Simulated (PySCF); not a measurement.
Al(H)2(SiH3) (AlH₅Si), SMILES [AlH2][SiH3]. Heavy atoms are numbered as in [AlH2:1][SiH3:4]. Hydrogens are named by the atom that carries them.

The structure is a stationary point at PBE0-D3(BJ)/def2-TZVP.

All values below come from M06-2X/def2-TZVPD (PySCF).

ESP charges are fitted to the potential on shells at 1.4 to 2.0 van der Waals radii. Atomic charges (e), one atom of each kind:

| atom | IAO | ESP fit | meta-Löwdin |
|---|---|---|---|
| Al1 (AlH2) | ___ | 0.76 | 0.38 |
| H on Al1 | ___ | -0.28 | -0.14 |
| Si4 (SiH3) | ___ | -0.18 | 0.12 |
| H on Si4 | ___ | -0.01 | -0.08 |

Problem. What belongs in the gaps? (An estimate is asked for; the answer gives what the named calculation found.)

Solution. 
- Al1 (AlH2), IAO: 0.54
- H on Al1, IAO: -0.20
- Si4 (SiH3), IAO: 0.17
- H on Si4, IAO: -0.10
